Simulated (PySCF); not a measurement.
**U(2+): excitation energy**

U(2+) [Rn] 5f4 (high-spin determinant) → U(2+) [Rn] 5f3 7s1 (high-spin determinant), as a difference of total energies. All numbers are calculated (PySCF 2.14, scalar relativity by spin-free X2C-1e, in cc-pVDZ-X2C (9s8p6d4f1g, 100 functions)). Correlated levels: valence: [Xe] 4f14 5d10 frozen; valence and next inner shell: [Kr] 4d10 4f14 frozen. The calculations carry no spin-orbit coupling.

| method | excitation energy (eV) |
| --- | --- |
| UHF | -0.419 |
| LDA | 1.171 |
| PBE0 | 0.979 |
| MP2 (valence) | 0.286 |
| SCS-MP2 (valence) | 0.087 |
| MP2 (valence and next inner shell) | 0.260 |
| SCS-MP2 (valence and next inner shell) | 0.062 |

**Question.** How much does correlation contribute at MP2 (valence and next inner shell)?

**Answer.** 0.260 − (-0.419) = 0.679 eV, measured against UHF.

A first-order spin-orbit estimate (lowest level to lowest level, LS coupling) adds -0.082 eV.

The basis was made for the ground configuration and has no added diffuse functions, so the excitation energy can come out too high.

One determinant can mix LS terms or lose the atom's symmetry, so its energy needn't be that of a pure term.
